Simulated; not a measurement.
`O[BH][SbH2]`. Total charge 0; spin multiplicity 1. Sb takes the def2 core potential.

```xyz
7

O     0.154   -1.185    1.204
B     0.519    0.030    0.758
Sb    0.312    0.699   -1.396
H    -0.272   -1.739    0.543
H     1.027    0.763    1.558
H    -0.914   -0.451   -1.728
H    -0.827    1.884   -0.939
```

(1) What are the harmonic wavenumbers in cm⁻¹ at PBE0-D4/def2-TZVP (finite differences of forces, unscaled)? (Estimate.)

(2) Is this a minimum?

(3) Give the ideal-gas thermochemistry at 298.15 K and 1 bar (rigid rotor, harmonic oscillator; point group C1, symmetry number 1).

(4) Rotational constants (cm⁻¹)?

Results:

(1) Computed: 118, 220, 422, 424, 617, 653, 821, 859, 988, 1161, 1349, 1936, 1969, 2605, 3860.

(2) Yes, all 15 modes are real.

(3) Zero-point energy 107.7 kJ/mol; H(298) − E = 123.6 kJ/mol; entropy 309.6 J/(mol·K), of which translation 171.6, rotation 103.8, vibration 34.2; G(298) − E = 31.3 kJ/mol.

(4) 1.096, 0.08819, 0.08391.

Wall times of runs on this molecule (7 atoms): PBE0-D4/def2-TZVP relaxation, 26 s; PBE0-D4/def2-TZVP vibrational analysis, 78 s. They ran on 2 threads of Arm Neoverse V1. The hosts were shared with other jobs. The program was a development build.
